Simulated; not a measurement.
All-electron atom: Ac86+ in [He] 2s1 (the NIST ground configuration).

Calculated with a radial shooting solver on a logarithmic mesh with Libxc functionals: non-relativistic Kohn-Sham, LDA (Slater exchange, Perdew-Wang correlation), spin-unpolarised, spherical densities, point nucleus; relativity is left out, which matters for an element this heavy; without spin polarisation the odd electron is poorly described.

Energy parts (hartree):
part                       energy
total                  -8811.5187
kinetic                 8811.1520
electron-nucleus      -17721.8662
Hartree                  154.1190
exchange-correlation     -54.9235

Orbitals (lengths in bohr, moments of r in powers of bohr):
| orbital | occ. | eigenvalue (hartree) | <r^4> | <r^2> | <r> |
|---|---|---|---|---|---|
| 1s | 2 | -3863.685 | 3.681e-07 | 0.0003832 | 0.01695 |
| 2s | 1 | -948.2157 | 0.00004873 | 0.005458 | 0.06840 |

The highest occupied level is 2s at -25802 eV. Virial ratio -V/T = 2.00004. The density falls to 0.001 e/bohr^3 at r = 0.25 bohr. The electron density at the nucleus is 4.719e+05 e/bohr^3. Summed over all electrons, <r^2> = 0.006225 bohr^2, which gives a Langevin (diamagnetic) susceptibility term of -0.00493 x 10^-6 cm^3/mol.

Timing: the run behind this took 0.03 s on one thread (processor not recorded).
